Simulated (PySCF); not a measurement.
H5AsSi, triplet, at the geometry of the source list (a higher spin typed on purpose: for a closed-shell molecule this is an excited state); PySCF with PBE/def2-SV(P).

A correct input:

Here is a job for PySCF.
```python
from pyscf import gto, scf, dft

mol = gto.Mole()
mol.atom = '''
    Si   -0.825000    0.083400   -0.087400
    As    1.414400   -0.163900   -0.652700
    H    -1.645300   -0.741000   -0.988600
    H    -1.249000    1.476600   -0.270500
    H    -1.177300   -0.304100    1.283600
    H     1.637700   -1.231700    0.379600
    H     1.844500    0.880700    0.335900
'''
mol.basis = 'def2-sv(p)'
mol.charge = 0
mol.spin = 2
mol.verbose = 3
mol.build()

mf = dft.UKS(mol)
mf.xc = 'pbe'
mf.kernel()
```

It converges to -2527.27403 Eh.

Edit:
```diff
 mf = dft.UKS(mol)
-mf.xc = 'pbe'
+mf.xc = 'pe'
 mf.kernel()
```

Predict the outcome of the edited job.

The functional is misspelt as pe. The run stops with an error: `KeyError: "LibXCFunctional: name 'PE' not found."`.

Edit:
```diff
-mf = dft.UKS(mol)
+mf = dft.RKS(mol)
 mf.xc = 'pbe'
```

Predict the outcome of the edited job.

A restricted method was typed for an open shell, so PySCF runs restricted open-shell Kohn–Sham (ROKS) instead. That is a valid method for a triplet, but here the highest occupied and lowest empty levels are nearly degenerate (-0.0228 and -0.0235 Eh), and the run doesn't converge in 50 cycles: `SCF not converged.`.
